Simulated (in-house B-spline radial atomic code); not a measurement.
## Removing one electron from Ra

Closed shell [Rn] 7s2. Computed with a B-spline radial code for spherical atoms: Koopmans values of Dirac-Hartree-Fock plus a diagonal self-energy, in second order or with its direct term screened (direct RPA, with the hole-particle interaction, or full time-dependent Hartree-Fock), linearised in energy; no-pair Dirac-Coulomb Hamiltonian, finite nucleus. Shifts add to the Koopmans value (the ΔSCF shift is orbital relaxation alone); the final value takes TDHF screening with Breit and QED.

Command:
```bash
python run_mb.py task.json out
```
Settings (nuclear radius in fm, box in bohr, cutoff in hartree):
```
basis_form          2
Z                   88
core_configuration  [Rn] 7s2
rms_radius          5.7211
mass_number         226
speed_of_light      137.036
box_radius          30.116
lmax                7
intervals           65
virtual_cutoff      30976.0
```

Run time, properties included: 40 s on 1 thread of Intel(R) Xeon(R) 6975P-C (shared host).

Energies in eV:

| subshell | Koopmans | ΔSCF shift | second order | direct RPA | hole-particle | TDHF | Breit + QED | final |
| --- | --- | --- | --- | --- | --- | --- | --- | --- |
| 7s1/2 | 4.523 | -0.165 | ? | ? | ? | ? | ? | ? |

Task: What does the self-energy do to 7s1/2?

Result: It shifts the removal energy by 0.938 eV in second order, 0.493 with direct RPA, 0.456 with the hole-particle term and 0.581 with TDHF screening (quasi-particle weight 0.879); Breit and QED add -0.007 eV. The final value is 5.097 eV, against 5.278 eV (NIST, measured).
